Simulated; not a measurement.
A set of 12 reactions (group exchange), with CCSD(T)/CBS values in kJ/mol:

| reaction | ΔE |
| --- | --- |
| `C=C[SiH2][GeH3]` + `O=CO` → `C=CC(=O)O` + `[SiH3][GeH3]` | 2.0 |
| `[CH3][Sn]([F])([F])[SiH3]` + CH₄ → `[CH3][Sn]([CH3])([F])[F]` + SiH₄ | 35.9 |
| `C[SiH2]Cl` + `CC1=[N+](C)[AlH2-][N]1C` → `C[SiH2][N](C)[AlH2]` + `C/N=C(/C)Cl` | 166.5 |
| `N[Si](O)(Cl)Br` + `C=C(O)Br` → `O[Si](Cl)(Br)Br` + `C=C(N)O` | -46.2 |
| `CN(C)[SiH2]O` + `CC[O][AlH2]` → `CC(C)[O][AlH2]` + `CN[SiH2]O` | -40.6 |
| `Cl[SiH2][CH2][GaH2]` + `C=CS` → `C=C(S)[CH2][GaH2]` + `[SiH3]Cl` | 43.9 |
| `CCCCSCCCC` + `CCO` → `CCCC(C)O` + `CCCCSC` | -12.1 |
| `CC[O][GaH2]` + `C#C` → `C#[C][GaH2]` + `CCO` | 21.0 |
| `C[Se][SiH3]` + `CC(=N)Cl` → `C[Se][SiH2]Cl` + `CC=N` | -125.7 |
| `NB(Cl)CO` + CH₄ → `CB(N)Cl` + CH₃OH | 2.8 |
| `C[SiH](O)[SiH2]O` + `C=C[SiH](O)O` → `O[SiH2]/C=C\[SiH](O)O` + `C[SiH2]O` | -15.9 |
| `CC#[C][GeH2][NH2]` + `BCOC` → `B[CH2][GeH2][NH2]` + `CC#COC` | 22.5 |

Computed with an electronic-structure code on PBE0-D4/def2-TZVP structures; ΔE is electronic, products minus reactants. CBS: MP2 limit from def2 TZ/QZ plus the TZ coupled-cluster correction, frozen cores. Small cases extrapolate CCSD(T) itself. Double bonds are as drawn, so ΔE can hold a change between cis and trans. DFT in def2-TZVPP. B3LYP here is the variant with VWN-RPA as its local correlation; programs differ in this. Elements past krypton have def2 core potentials. For Br, Ga, Ge, Se, Sn outer-core shells are correlated without core-valence functions, which leaves a few kJ/mol of doubt a bond. Scalar relativity is left out up to krypton. Each species was taken in one conformer, which may not be the lowest. Close contacts that the SMILES don't draw, and that count in the energies: Ga···Cl 2.78 Å in `Cl[SiH2][CH2][GaH2]`; Ga···S 2.69 Å in `C=C(S)[CH2][GaH2]`.

(1) Give the mean, mean absolute and largest difference (level minus CCSD(T)/CBS, kJ/mol) for: PBE-D4, r2SCAN-D4, B3LYP-D4, ωB97X-V, ωB97M-V, PBE0, HF/def2-TZVPP, MP2/def2-TZVPP, SCS-MP2/def2-TZVPP, CCSD/def2-TZVPP, HF/def2-QZVPP, MP2/def2-QZVPP, HF/CBS(def2), CCSD/CBS(def2). (Estimate.)

The largest T1 diagnostic in the set is 0.016, for `O=CO` (customary mark 0.02).

CCSD(T)/CBS is a level of theory with its own doubt, and the functionals carry their triple-zeta basis error, so these figures describe this set and don't rank the functionals.

## Answers

(1) The calculation gave: 
```json
{"level": "PBE-D4", "mean": "1.8", "mean absolute": "6.6", "largest": "16.4"}
{"level": "r2SCAN-D4", "mean": "1.2", "mean absolute": "4.6", "largest": "11.4"}
{"level": "B3LYP-D4", "mean": "1.4", "mean absolute": "3.6", "largest": "8.7"}
{"level": "ωB97X-V", "mean": "1.5", "mean absolute": "3.2", "largest": "11.5"}
{"level": "ωB97M-V", "mean": "0.3", "mean absolute": "2.5", "largest": "5.4"}
{"level": "PBE0", "mean": "0.9", "mean absolute": "6.4", "largest": "10.9"}
{"level": "HF/def2-TZVPP", "mean": "0.3", "mean absolute": "7.7", "largest": "18.3"}
{"level": "MP2/def2-TZVPP", "mean": "-0.4", "mean absolute": "2.5", "largest": "-6.8"}
{"level": "SCS-MP2/def2-TZVPP", "mean": "0.2", "mean absolute": "3.4", "largest": "6.3"}
{"level": "CCSD/def2-TZVPP", "mean": "0.6", "mean absolute": "1.9", "largest": "5.3"}
{"level": "HF/def2-QZVPP", "mean": "0.3", "mean absolute": "7.7", "largest": "18.2"}
{"level": "MP2/def2-QZVPP", "mean": "-0.8", "mean absolute": "1.8", "largest": "-6.2"}
{"level": "HF/CBS(def2)", "mean": "0.3", "mean absolute": "7.8", "largest": "18.2"}
{"level": "CCSD/CBS(def2)", "mean": "0.0", "mean absolute": "1.6", "largest": "-3.8"}
```

Wall times of runs on species here (4 to 27 atoms): PBE-D4/def2-TZVPP single point (46 runs), 0.3 to 31 s each on 2 to 5 threads, plus one NVIDIA H100 GPU for 5 of the runs; r2SCAN-D4/def2-TZVPP single point (46 runs), 0.6 to 22 s each on 2 to 5 threads, plus one NVIDIA H100 GPU for 5 of the runs; B97M-V/def2-TZVPP single point (35 runs), 0.85 to 22 s each on 2 to 5 threads, plus one NVIDIA H100 GPU for 4 of the runs; MP2/def2-QZVPP single point (36 runs), 3.4 to 75 s each on 2 to 5 threads, plus one NVIDIA H100 GPU for 7 of the runs; PBE0-D4/def2-TZVP relaxation (46 runs), 0.85 s to 1.8 min each on 2 to 5 threads, plus one NVIDIA H100 GPU for 8 of the runs; PBE0-D4/def2-TZVP vibrational analysis (31 runs), 1.7 s to 4.1 min each on 2 to 4 threads, plus one NVIDIA H100 GPU for one of the runs. They ran on various AMD EPYC, Arm Neoverse and Intel Xeon processors (where recorded). Some hosts and some GPUs were shared, and the program was a development build.
